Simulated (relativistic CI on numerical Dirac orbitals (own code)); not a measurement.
## Level scheme of Db⁴⁶⁺

Calculated at this level of theory: Dirac-Coulomb-Breit CI, orbitals from a KLI potential per configuration, model QED (radiative potential, 1s self-energy scaled to tabulated hydrogen-like ionisation energies), unscaled Slater integrals (own radial code, finite nucleus).

CI space (outside the closed core [Ar] 3d10): 4s2 4p6 4d10 4f13, 4s2 4p6 4d9 4f14, 4s2 4p6 4d10 4f12 5s, 4s2 4p6 4d10 4f11 5s2, 4s2 4p6 4d10 4f12 5p, 4s2 4p5 4d10 4f14, 4s2 4p6 4d10 4f11 5s 5p, 4s2 4p6 4d10 4f12 5d, 4s2 4p6 4d9 4f13 5s, 4s2 4p6 4d10 4f11 5p2, 4s2 4p6 4d9 4f12 5s2, 4s 4p6 4d10 4f14, 4s2 4p6 4d8 4f14 5s, 4s2 4p6 4d10 4f12 5f, 4s2 4p6 4d9 4f13 5p, 4s2 4p6 4d8 4f14 5p. Levels of other configurations are missing.

The lowest level is 4s2 4p6 4d10 4f13 2F°_7/2, with 100 % of that term; Hund's rules for 4s2 4p6 4d10 4f13 give 2F° with J = 7/2, in agreement.

```
No.      Configuration  Term     J   E (eV)    %  Landé g      jj configuration (%)
  1  4s2 4p6 4d10 4f13   2F°   7/2    0.000  100    1.135             4f7/2^7 (100)
  2  4s2 4p6 4d10 4f13   2F°   5/2   26.146  100    0.848     4f5/2^5 4f7/2^8 (100)
  3        4f12(3H) 5s    4H  13/2  342.773   93    1.213           4f7/2^6 5s (98)
  4        4f12(3H) 5s    2H  11/2  344.783   62    1.084           4f7/2^6 5s (98)
  5        4f12(3F) 5s    4F   9/2  345.060   62    1.236          4f7/2^6 5s (100)
  6        4f12(3F) 5s    2F   7/2  346.347   41    1.034          4f7/2^6 5s (100)
  7        4f12(1D) 5s    2D   5/2  352.800   52    1.266           4f7/2^6 5s (99)
  8        4f12(1D) 5s    2D   3/2  353.182   54    0.860           4f7/2^6 5s (97)
  9        4f12(3P) 5s    4P   1/2  364.781   44    2.080           4f7/2^6 5s (97)
 10        4f12(3H) 5s    4H   9/2  368.929   73    0.964  4f5/2^5 4f7/2^7 5s (100)
 11        4f12(3H) 5s    4H  11/2  368.930   68    1.111  4f5/2^5 4f7/2^7 5s (100)
 12        4f12(3F) 5s    4F   7/2  370.947   63    1.067  4f5/2^5 4f7/2^7 5s (100)
 13        4f12(1G) 5s    2G   9/2  371.578   38    1.111  4f5/2^5 4f7/2^7 5s (100)
 14        4f12(3F) 5s    4F   5/2  372.292   65    0.973   4f5/2^5 4f7/2^7 5s (99)
 15        4f12(3F) 5s    2F   7/2  372.642   56    1.062   4f5/2^5 4f7/2^7 5s (99)
 16        4f12(3P) 5s    4P   5/2  378.433   55    1.290   4f5/2^5 4f7/2^7 5s (98)
 17        4f12(3F) 5s    4F   3/2  378.869   38    1.069   4f5/2^5 4f7/2^7 5s (95)
 18        4f12(1I) 5s    2I  13/2  380.155   93    1.079   4f5/2^5 4f7/2^7 5s (98)
 19        4f12(1I) 5s    2I  11/2  380.301   92    0.928   4f5/2^5 4f7/2^7 5s (99)
 20        4f12(3P) 5s    4P   3/2  382.710   66    1.565   4f5/2^5 4f7/2^7 5s (99)
 21        4f12(3P) 5s    2P   1/2  384.115   69    1.276   4f5/2^5 4f7/2^7 5s (99)
 22        4f12(3H) 5s    4H   7/2  395.775   68    0.740   4f5/2^4 4f7/2^8 5s (99)
 23        4f12(3H) 5s    2H   9/2  397.071   47    0.979  4f5/2^4 4f7/2^8 5s (100)
 24        4f12(1D) 5s    2D   3/2  402.673   45    0.739   4f5/2^4 4f7/2^8 5s (96)
 25        4f12(1D) 5s    2D   5/2  402.995   44    1.127   4f5/2^4 4f7/2^8 5s (98)
 26        4f12(1S) 5s    2S   1/2  418.223   59    1.960   4f5/2^4 4f7/2^8 5s (97)
 27        4f12(3H) 5p   4G°  11/2  440.997   56    1.187        4f7/2^6 5p1/2 (98)
 28        4f12(3H) 5p   2I°  13/2  442.383   43    1.109        4f7/2^6 5p1/2 (98)
 29        4f12(1G) 5p   2F°   7/2  443.133   32    1.188       4f7/2^6 5p1/2 (100)
 30        4f12(3F) 5p   2G°   9/2  444.097   36    1.083       4f7/2^6 5p1/2 (100)
```

Energies count from the lowest computed level; ° marks odd parity. Percentages are summed over parent terms; the parents shown are those of the largest component, closed shells are left out there. Filled j subshells are mostly left out of the jj labels.

The mean weight of the leading LS term, summed over parents, in these 30 levels is 60 %, and that of the leading jj configuration (from the same eigenvectors) 99 %, so jj coupling describes them better and the LS labels are nominal.

At this charge energies of transitions that change n are usually good to better than 1 %, and those within a shell (Δn = 0) to a few per cent.

LS names give the leading component of a level, which can be under half, so a name can repeat, a term be missing and a line seem to break the LS rules.

Time and hardware: the calculation behind this took 3 s on one thread (processor not recorded).
